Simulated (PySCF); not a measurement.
Computed properties of C2H4FNOSi, SMILES C[Si@@H](F)OC#N

C2H4FNOSi, SMILES C[Si@@H](F)OC#N. The structure is a stationary point at PBE0-D3(BJ)/def2-SVP. The structure was generated by enumeration; whether it is a known compound was not checked. Other conformers were not sampled. All values are computed for the isolated molecule unless a solvent is named; none is compared with measurement here.

**Structure.** All 24 harmonic modes at PBE0-D3(BJ)/def2-SVP (PySCF) are real, so it is a minimum. With heavy atoms numbered as in [CH3:1][Si@@H:2]([F:3])[O:4][C:5]#[N:6], the shortest bond between them is C5–N6 at 1.161 Å and the longest C1–Si2 at 1.837 Å.

**Vibrations.** The strongest infrared lines (harmonic, unscaled, degenerate partners summed) lie at 2443 cm⁻¹ (299 km/mol, C 66 %, N 31 %), 1239 cm⁻¹ (260 km/mol, O 65 %, N 29 %), 886 cm⁻¹ (230 km/mol, H 73 %, Si 15 %, C 10 %). The softest mode is at 45 cm⁻¹ and the zero-point energy is 39.0 kcal/mol.

**Electronic structure.** r2SCAN/def2-TZVP (PySCF) places the frontier levels at -7.64 and -0.46 eV, a gap of 7.18 eV, and gives a dipole moment of 5.77 D and a mean polarisability of 53.8 bohr³. PBE/def2-TZVP (PySCF) at the same geometry gives -7.34 and -0.87 eV, so its gap is 0.71 eV narrower. An orbital gap is neither the optical nor the fundamental gap.

**Excitations.** TDA-CAM-B3LYP/def2-SVPD (PySCF) has S1 at 7.56 eV (164 nm, f = 0.011, weak); the most intense of the 10 singlets computed lies at 9.05 eV (f = 0.04). T1 (TDA) is at 6.59 eV, 0.97 eV under S1. TDA-PBE/def2-SVPD (PySCF) puts S1 at 6.59 eV. No vertical singlet excitation falls in the visible range (under 3.1 eV).

**NMR.** GIAO shifts at B3LYP/pcSseg-1 (PySCF) (non-relativistic, atoms alike by connectivity averaged): ¹³C from -0.6 to 114.5 ppm against TMS; ¹H from 0.7 to 5.3 ppm against TMS; ²⁹Si at 3.4 ppm against TMS; ¹⁹F at -160.5 ppm against CFCl3.
